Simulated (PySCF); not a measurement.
**Computed structure and properties of NoH2**

System: NoH2 (singlet); start: template (C2v). Method: PySCF 2.14.0, RKS PBE0, No Stuttgart RSC 1997 with ECP60, H def2-SVP; non-relativistic Hamiltonian with scalar-relativistic core potentials where named; density fitting; no spin-orbit coupling.

Input of the relaxation:

```python
mol = gto.M(atom='''
No     0.00000     0.00000    -0.00731
H      2.11580    -0.00000     0.93959
H     -2.11580     0.00000     0.93959''',
    basis={'No': 'Stuttgart RSC 1997', 'H': 'def2-SVP'},
    ecp={'No': 'Stuttgart RSC 1997'},
    charge=0, spin=0)
mf = dft.RKS(mol, xc='PBE0')
mf.grids.atom_grid = (50, 194)  # f atoms: unpruned, at least (60, 302)
mf = mf.density_fit()  # fitting sets: No AutoAux, H def2-universal-JKFIT
mf.conv_tol = 1e-08; mf.max_cycle = 55
mf.kernel(dm0)  # dm0: converged density of the start geometry
# quasi-Newton relaxation in Cartesian coordinates to a largest gradient under 0.00045 Eh/bohr, steps kept in the point group
```

Run from Python with OMP_NUM_THREADS=2; the lines above give its settings. Where DIIS fails, smearing, a level shift and second-order steps follow.
It took 20 s on 2 threads of Intel(R) Xeon(R) Platinum 8488C (Sapphire Rapids), with other jobs on the host, from the converged density of the start.

Course of the relaxation:

```tsv
step	energy above end (eV)	largest force component within the symmetry (eV/Å)
0	0.4460	1.081
1	0.2094	0.761
2	0.0311	0.373
3	0.0164	0.446
4	0.0001	0.039
5	0.0000	0.001
```

Relaxed geometry (C2v):

```xyz
3

No    0.0000    0.0000   -0.1437
H     1.6661    0.0000    1.0078
H    -1.6661    0.0000    1.0078
```

| contact | Å |
| --- | --- |
| No1–H2 (H) | 2.025 |
| No1–H3 (H) | 2.025 |

On the finer grid (75, 302):

```json
{
  "HOMO": "-5.44 eV",
  "LUMO": "-1.25 eV",
  "Dipole about the centre of mass": "5.56 D",
  "Set of Mulliken populations of No1 outside the core potential": "s 4.84, p 12.04, d 10.34, f 13.97",
  "D3(BJ) dispersion energy (not in the energies)": "-0.019 eV"
}
```

```csv
atom,Mulliken (e),Löwdin (e),spin (e)
No1,0.81,0.67,0.00
H2,-0.40,-0.34,0.00
H3,-0.40,-0.34,0.00
```

On the grid (50, 194), as all that follows. Harmonic modes: a minimum; lowest 534 cm⁻¹ (negative: unstable), highest 1348 cm⁻¹, zero-point energy 0.198 eV.

Taking off one H (charge -1, singlet; the rest: singlet) in vacuum, both parts rigid, costs 8.42 eV; the small basis without counterpoise inflates it. Most of it is the attraction of opposite charges; other ways to part are cheaper, and one spin state was tried for the rest.

Rigid scan of H along the line from its metal:

distance to H2 (Å), energy (eV) and a bar:
```
     1.73      0.410 ######
     1.83      0.162 ##
     1.93      0.036 #
     2.03      0.000 
     2.13      0.029 
     2.23      0.106 ##
     2.43      0.350 #####
     2.73      0.818 ############
     3.13      1.450 #####################
     3.63      2.105 ##############################
```

One start shape was tried, so this needn't be the lowest isomer.

No other spin state of this charge was computed.
